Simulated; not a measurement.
A structure relaxed at B3LYP-D4/def2-SVP, charge 0, singlet:

Cartesian coordinates in Å:
```
Zn -0.0321 0.0100 -0.0014
C -1.8789 0.5940 -0.1010
H -2.5508 -0.2526 -0.3170
H -2.0144 1.3444 -0.8969
H -2.2024 1.0479 0.8499
C 1.7759 -0.5616 0.0959
C 2.9392 -0.9292 0.1580
H 3.9634 -1.2528 0.2127
```

(1) Give its formula, name or SMILES and point group.

(2) Summarise the bond lengths by kind (pairs closer than 1.2 times the sum of covalent radii, bridged metal pairs left out).

## Answers

(1) ZnMe(CCH) (C₃H₄Zn). Point group C3v (tolerance 0.1 Å).

(2) 2 × C–Zn 1.90 to 1.94 Å; 1 × C–C 1.22 Å; 4 × C–H 1.08 to 1.10 Å. The metal has 2 neighbours: C 1.94 Å, C 1.90 Å.

Run time: the B3LYP-D4/def2-SVP relaxation behind this (8 atoms in its input) took 31 s of wall time on 4 threads of Intel Xeon at 2.5 GHz. The host was shared, so the time is rough. The program was a development build.
